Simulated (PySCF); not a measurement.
Compound: C4H14FNSi3.
Numbering: `[F:1][Si@H:2]([NH:3][SiH3:4])[C:5]1([CH2:6][SiH3:7])[CH2:8][CH2:9]1`

Cartesian coordinates in Å at the GFN2-xTB level; atoms count from 1:
```xyz
23
C4H14FNSi3 angstrom
F      1.7413   -1.3974   -1.3611
Si     0.9026   -0.1405   -0.7787
N      1.8328    0.5695    0.4780
Si     3.4944    1.0666    0.4092
C     -0.7322   -0.7767   -0.1062
C     -1.4753    0.0951    0.8877
Si    -2.0451    1.7661    0.1799
C     -0.8777   -2.2704    0.0525
C     -1.5798   -1.5707   -1.0639
H      0.7878    0.7241   -1.9463
H      1.3829    0.6576    1.3723
H      3.6515    1.9322   -0.7590
H      3.7138    1.7889    1.6637
H      4.3820   -0.0922    0.3079
H     -0.8424    0.2713    1.7625
H     -2.3499   -0.4500    1.2547
H     -2.7956    2.4699    1.2258
H     -2.9242    1.5404   -0.9694
H     -0.8880    2.5694   -0.2170
H     -1.4713   -2.6358    0.8791
H     -0.0389   -2.9053   -0.1901
H     -1.2202   -1.7277   -2.0701
H     -2.6532   -1.4573   -1.0012
```

Probes without a nucleus sit at each ring's centroid and 1 Å off its mean plane on both sides; NICS is minus the shielding there, NICSzz its component along the normal. Level: GIAO PBE0/pcSseg-1 (PySCF, non-relativistic, gas phase) on the GFN2-xTB geometry, one conformer.

Ring bond lengths (Å), with Mayer bond orders in brackets: C5–C8 1.509 (0.95), C8–C9 1.493 (0.96), C9–C5 1.505 (0.94).

**Question.** What do the NICS probes read (ppm)?

**Answer.** 
```
    ring                                            type  NICS(0)  NICS(1), two faces  NICS(1)zz, two faces  rms pucker (Å)  centre to ring atoms, mean (Å)
C5–C8–C9  3-membered carbocycle; formal bonds all single    -45.7         -9.6 / -8.4         -25.5 / -21.9            0.00                            0.87
```

**Question.** What do they say, and how far can they be read as aromaticity?

**Answer.** 
- C5–C8–C9: mean NICS(1)zz -23.7 ppm, shielded. C5, C8, C9 have four or more neighbours; no verdict on aromaticity is drawn. The two faces differ by 3.6 ppm, so no symmetry operation interchanges them. NICS(0) lies 37 ppm below the mean NICS(1).

**Question.** What is the mean of the two in-plane components of NICS at the first NICS(1) probe listed for ring C5–C8–C9, 1 Å off the ring?

**Answer.** The isotropic value is a third of the trace: (3 × -9.6 − (-25.5))/2 = -1.6 ppm.

**Question.** What are the shieldings of the ring atoms and their hydrogens in the same run (means over atoms taken as equivalent)?

**Answer.** 
```
atoms                  environment  σ isotropic (ppm)  principal values of the symmetric part, first atom (ppm)
   C5  sp3 carbon bound to silicon              181.3                                       150.5, 169.3, 224.0
   C8   three-membered-ring carbon              171.2                                       132.7, 175.6, 205.4
   C9   three-membered-ring carbon              176.0                                       142.9, 176.0, 209.1
  H20           methylene hydrogen              31.43                                          25.6, 28.4, 40.2
  H21           methylene hydrogen              30.66                                          23.8, 28.6, 39.6
  H22           methylene hydrogen              31.12                                          24.8, 28.3, 40.3
  H23           methylene hydrogen              31.48                                          26.1, 28.3, 40.1
```

Hardware: an Arm Neoverse N1 with one thread, on a shared host. Cost: 99 s, 1.1 GiB resident at most. This is the whole shielding run at PBE0/pcSseg-1, SCF included.
